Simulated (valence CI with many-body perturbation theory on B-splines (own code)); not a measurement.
E1 transitions of Po+

Calculated by configuration interaction combined with many-body perturbation theory (CI+MBPT): five valence electrons over a frozen Dirac-Fock core [Xe] 4f14 5d10, radial functions for each j: 11 s, 11 p, 10 d, 8 f, 5 g, 2 h, with the one-electron correlation potential Σ1, the two-electron term Σ2, the three-electron term Σ3, Breit, model QED; selected CI, second order for the rest, scaled by the run's own slope (own B-spline code, finite nucleus).

Mean errors against measured p-block spectra of neutral and singly charged atoms are about 60 cm⁻¹ for light ones, 150 cm⁻¹ for heavy ones and 200 to 350 for 6p and 7p shells, the worst levels three or four times that. Among the levels kept, up to 2300 cm⁻¹ of a level comes from second order outside the variational space, and about a tenth of that is noise between levels of different J, which matters for small intervals.

Lines 351 to 400 of 552 in falling wavelength, among levels below 119929 cm⁻¹, chosen from the strongest by gf and those to the six lowest levels. Wavelengths and rates use the calculated energies, so an error of 300 cm⁻¹ moves a line at 298.4 nm by 0.9 % and its rate by three times that or more. Electric multipoles are in the length gauge, E1 and E2 with the static RPA response of the core. Weak lines are less certain than strong ones. Lines between different terms over intervals too small for the method are left out, as are lines whose strength nearly cancels. Where a level lies close to another of its J and parity, the split of strength between their lines is uncertain. The highest levels of a list are the least certain.

Levels are named by their leading jj configuration (3d3/2^4 stands for four electrons in 3d with j = 3/2), which in mixed levels can hold well under half, so a name can repeat and another be missing. Letters in brackets count levels of one name in rising energy.

| λ vac (nm) | Upper | Lower | A (s⁻¹) | log gf | Branch % |
| --- | --- | --- | --- | --- | --- |
| 298.4 | (6s^2 6p1/2^2 8d3/2) J=3/2 | (6s^2 6p1/2^2 7p1/2) J=1/2 | 4.20e+07 | -0.65 | 6.4 |
| 290.6 | (6s^2 6p1/2 6p3/2 7p3/2) J=5/2 [b] | (6s^2 6p1/2^2 6d3/2) J=3/2 | 2.57e+06 | -1.71 | 1.8 |
| 289.3 | (6s^2 6p1/2 6p3/2 7s) J=1/2 | (6s^2 6p3/2^3) J=3/2 | 7.01e+05 | -2.75 | 0.1 |
| 289.2 | (6s^2 6p1/2 6p3/2 7p1/2) J=1/2 | (6s^2 6p1/2^2 7s) J=1/2 | 3.42e+05 | -3.07 | 0.5 |
| 286.7 | (6s^2 6p1/2^2 9d5/2) J=5/2 | (6s^2 6p1/2^2 7p3/2) J=3/2 | 2.33e+07 | -0.76 | 14.9 |
| 280.2 | (6s^2 6p1/2 6p3/2 7p1/2) J=3/2 [a] | (6s^2 6p1/2^2 7s) J=1/2 | 7.42e+04 | -3.46 | 0.1 |
| 276.9 | (6s^2 6p1/2^2 6f5/2) J=5/2 | (6s^2 6p1/2^2 6d5/2) J=5/2 | 3.76e+06 | -1.59 | 2.8 |
| 275.9 | (6s^2 6p1/2^2 6f7/2) J=7/2 | (6s^2 6p1/2^2 6d5/2) J=5/2 | 6.77e+07 | -0.21 | 59.8 |
| 266.5 | (6s^2 6p1/2 6p3/2 7s) J=5/2 | (6s^2 6p3/2^3) J=3/2 | 6.72e+04 | -3.37 | 0.0 |
| 263.7 | (6s^2 6p1/2^2 10s) J=1/2 | (6s^2 6p1/2^2 7p1/2) J=1/2 | 1.06e+07 | -1.65 | 4.0 |
| 259.7 | (6s^2 6p1/2 6p3/2 7s) J=3/2 [b] | (6s^2 6p3/2^3) J=3/2 | 1.45e+06 | -2.23 | 0.2 |
| 257.0 | (6s^2 6p1/2^2 6f5/2) J=5/2 | (6s^2 6p1/2^2 6d3/2) J=3/2 | 8.25e+07 | -0.31 | 62.0 |
| 255.8 | (6s^2 6p1/2^2 8p1/2) J=1/2 | (6s^2 6p1/2^2 7s) J=1/2 | 4.45e+05 | -3.06 | 2.7 |
| 255.3 | (6s^2 6p1/2^2 9d3/2) J=3/2 | (6s^2 6p1/2^2 7p1/2) J=1/2 | 2.40e+07 | -1.03 | 22.9 |
| 253.3 | (6s^2 6p1/2 6p3/2 7p3/2) J=3/2 [a] | (6s^2 6p1/2^2 7s) J=1/2 | 5.82e+05 | -2.65 | 0.5 |
| 250.5 | (6s^2 6p1/2 6p3/2 7p3/2) J=1/2 [a] | (6s^2 6p1/2^2 7s) J=1/2 | 1.72e+06 | -2.49 | 1.3 |
| 246.5 | (6s 6p1/2^2 6p3/2^2) J=5/2 | (6s^2 6p3/2^3) J=3/2 | 4.98e+04 | -3.56 | 0.0 |
| 246.1 | (6s^2 6p1/2^2 8p3/2) J=3/2 | (6s^2 6p1/2^2 7s) J=1/2 | 7.03e+06 | -1.59 | 11.5 |
| 240.6 | (6s^2 6p1/2^2 7f7/2) J=7/2 | (6s^2 6p1/2^2 6d5/2) J=5/2 | 2.06e+07 | -0.84 | 38.9 |
| 237.9 | (6s^2 6p1/2 6p3/2 7p1/2) J=3/2 [b] | (6s^2 6p1/2^2 7s) J=1/2 | 2.55e+06 | -2.06 | 2.6 |
| 235.2 | (6s^2 6p1/2^2 6d3/2) J=3/2 | (6s^2 6p1/2 6p3/2^2) J=1/2 | 8.77e+05 | -2.54 | 0.6 |
| 234.5 | (6s^2 6p1/2 6p3/2 6d3/2) J=3/2 [a] | (6s^2 6p3/2^3) J=3/2 | 9.42e+04 | -3.51 | 0.0 |
| 228.8 | (6s^2 6p1/2 6p3/2 7p3/2) J=3/2 [b] | (6s^2 6p1/2^2 7s) J=1/2 | 1.46e+06 | -2.34 | 1.0 |
| 225.7 | (6s^2 6p1/2^2 7f5/2) J=5/2 | (6s^2 6p1/2^2 6d3/2) J=3/2 | 2.48e+07 | -0.94 | 40.8 |
| 225.1 | (6s^2 6p1/2 6p3/2 6d3/2) J=5/2 [a] | (6s^2 6p3/2^3) J=3/2 | 3.27e+05 | -2.83 | 0.3 |
| 222.2 | (6s^2 6p1/2 6p3/2 6d3/2) J=1/2 | (6s^2 6p3/2^3) J=3/2 | 9.02e+05 | -2.87 | 0.5 |
| 221.8 | (6s^2 6p1/2^2 7s) J=1/2 | (6s^2 6p1/2 6p3/2^2) J=3/2 | 1.28e+07 | -1.73 | 1.6 |
| 216.4 | (6s^2 6p1/2 6p3/2 7p3/2) J=1/2 [b] | (6s^2 6p1/2^2 7s) J=1/2 | 7.74e+03 | -4.96 | 0.0 |
| 214.3 | (6s^2 6p1/2 6p3/2 6d5/2) J=3/2 [a] | (6s^2 6p3/2^3) J=3/2 | 8.31e+04 | -3.64 | 0.0 |
| 210.8 | (6s^2 6p1/2^2 8s) J=1/2 [a] | (6s^2 6p3/2^3) J=3/2 | 9.10e+05 | -2.92 | 0.2 |
| 207.3 | (6s^2 6p1/2 6p3/2 6d5/2) J=5/2 [a] | (6s^2 6p3/2^3) J=3/2 | 6.81e+05 | -2.58 | 0.1 |
| 206.2 | (6s^2 6p1/2 6p3/2 6d3/2) J=3/2 [b] | (6s^2 6p3/2^3) J=3/2 | 5.02e+06 | -1.89 | 1.0 |
| 205.3 | (6s^2 6p1/2^2 8s) J=1/2 [b] | (6s^2 6p3/2^3) J=3/2 | 3.72e+05 | -3.33 | 0.2 |
| 201.0 | (6s^2 6p1/2^2 9p1/2) J=1/2 | (6s^2 6p1/2^2 7s) J=1/2 | 1.22e+06 | -2.83 | 13.3 |
| 198.8 | (6s^2 6p1/2^2 6d3/2) J=3/2 | (6s^2 6p1/2 6p3/2^2) J=5/2 | 7.39e+06 | -1.76 | 5.3 |
| 197.9 | (6s^2 6p1/2 6p3/2 7s) J=3/2 [a] | (6s^2 6p1/2 6p3/2^2) J=1/2 | 1.42e+06 | -2.48 | 0.2 |
| 197.5 | (6s^2 6p1/2^2 9p3/2) J=3/2 | (6s^2 6p1/2^2 7s) J=1/2 | 2.56e+06 | -2.22 | 12.2 |
| 194.4 | (6s^2 6p1/2 6p3/2 6d3/2) J=5/2 [b] | (6s^2 6p3/2^3) J=3/2 | 9.94e+03 | -4.47 | 0.0 |
| 192.7 | (6s^2 6p1/2 6p3/2 7s) J=1/2 | (6s^2 6p1/2 6p3/2^2) J=1/2 | 7.67e+07 | -1.07 | 7.7 |
| 190.6 | (6s^2 6p1/2^2 7d3/2) J=3/2 | (6s^2 6p3/2^3) J=3/2 | 5.59e+05 | -2.91 | 0.1 |
| 188.4 | (6s^2 6p1/2^2 6d5/2) J=5/2 | (6s^2 6p1/2 6p3/2^2) J=5/2 | 9.22e+04 | -3.53 | 0.0 |
| 180.8 | (6s^2 6p1/2^2 10p1/2) J=1/2 | (6s^2 6p1/2^2 7s) J=1/2 | 1.21e+06 | -2.93 | 21.8 |
| 180.5 | (6s^2 6p1/2 6p3/2 6d5/2) J=1/2 | (6s^2 6p3/2^3) J=3/2 | 6.67e+06 | -2.19 | 0.3 |
| 180.5 | (6s^2 6p1/2^2 6d3/2) J=3/2 | (6s^2 6p1/2 6p3/2^2) J=3/2 | 2.43e+06 | -2.32 | 1.7 |
| 179.1 | (6s^2 6p1/2^2 10p3/2) J=3/2 | (6s^2 6p1/2^2 7s) J=1/2 | 7.74e+05 | -2.83 | 6.6 |
| 179.1 | (6s^2 6p1/2 6p3/2 7s) J=3/2 [b] | (6s^2 6p1/2 6p3/2^2) J=1/2 | 5.96e+07 | -0.94 | 7.1 |
| 178.5 | (6s^2 6p1/2 6p3/2 6d5/2) J=3/2 [b] | (6s^2 6p3/2^3) J=3/2 | 4.86e+06 | -2.03 | 0.4 |
| 177.7 | (6s^2 6p1/2^2 7d5/2) J=5/2 | (6s^2 6p3/2^3) J=3/2 | 2.31e+05 | -3.18 | 0.0 |
| 176.0 | (6s^2 6p1/2 6p3/2 6d5/2) J=5/2 [b] | (6s^2 6p3/2^3) J=3/2 | 9.92e+04 | -3.56 | 0.0 |
| 171.8 | (6s^2 6p1/2^2 6d5/2) J=5/2 | (6s^2 6p1/2 6p3/2^2) J=3/2 | 1.07e+07 | -1.55 | 1.1 |

The calculation behind this took 8.1 min (wall time) on one thread of Intel Xeon at 2.3 GHz. The host was shared, so the time is rough.
